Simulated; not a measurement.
Reactions of `C[B](C)[AlH2]`.

Gas-phase electronic energies from the program, PBE0-D4/def2-TZVP geometries. CCSD(T)/CBS adds triple-zeta CCSD(T) − MP2 to the extrapolated MP2 energy (def2 sets, frozen cores). This one scheme is used for every species. def2 core potentials past Kr. For Ge, Mg, Mo, Se outer-core shells are correlated without core-valence functions, which leaves a few kJ/mol of doubt a bond. Scalar relativity is left out up to krypton. Each species was taken in one conformer, which may not be the lowest. Close contacts that the SMILES don't draw, and that count in the energies: S···Al 2.50 Å in `C[Si](O)([AlH2])S`.

```tsv
reaction	CCSD(T)/CBS(def2) (kJ/mol)
`C[B](C)[AlH2]` + `NCS` → `[AlH2][NH]CS` + `CBC`	?
`C[B](C)[AlH2]` + `[O]=[Mo](=[O])([F])[Cl]` → `C[B](F)[AlH2]` + `[CH3][Mo](=[O])(=[O])[Cl]`	?
`C[B](C)[AlH2]` + `C[CH2][GeH3]` → `C[BH][AlH2]` + `C[CH2][GeH2][CH3]`	15
`C[B](C)[AlH2]` + `BCC[SiH3]` → `BCB(C)C` + `[AlH2][CH2][SiH3]`	-132
`C[B](C)[AlH2]` + `C[SeH]` → `C[Se][AlH2]` + `CBC`	-165
`C[B](C)[AlH2]` + `[OH][Mg][O][SiH3]` → `C[O][Mg][O][SiH3]` + `C[BH][AlH2]`	105
`C[B](C)[AlH2]` + `C[Si](O)(S)Cl` → `C[Si](O)([AlH2])S` + `CB(C)Cl`	-35
`C[B](C)[AlH2]` + NH₃ → `CB(C)N` + `[AlH3]`	-169
`C[B](C)[AlH2]` + `[ZnH][O][GeH3]` → `C[B]([AlH2])[GeH3]` + `C[O][ZnH]`	142
`C[B](C)[AlH2]` + `CC[SiH2]F` → `CB(C)[SiH2]F` + `C[CH2][AlH2]`	?
```

Question: Fill in the missing values. (Best estimate.)

Answer: the program gave: `C[B](C)[AlH2]` + `NCS` → `[AlH2][NH]CS` + `CBC`: -147.4 kJ/mol; `C[B](C)[AlH2]` + `[O]=[Mo](=[O])([F])[Cl]` → `C[B](F)[AlH2]` + `[CH3][Mo](=[O])(=[O])[Cl]`: -26.7 kJ/mol; `C[B](C)[AlH2]` + `CC[SiH2]F` → `CB(C)[SiH2]F` + `C[CH2][AlH2]`: -3.0 kJ/mol.

Largest T1 diagnostic: 0.025, for `[CH3][Mo](=[O])(=[O])[Cl]`.

Wall times of runs on species here (4 to 15 atoms): PBE0-D4/def2-TZVP relaxation (29 runs), 1.1 s to 2.2 min each on 2 to 4 threads, plus one NVIDIA H100 GPU for one of the runs; PBE0-D4/def2-TZVP vibrational analysis (24 runs), 6 s to 3.7 min each on 2 to 4 threads, plus one NVIDIA H100 GPU for one of the runs. They ran on various AMD EPYC, Arm Neoverse and Intel Xeon processors (where recorded). Some hosts and some GPUs were shared, and the program was a development build.
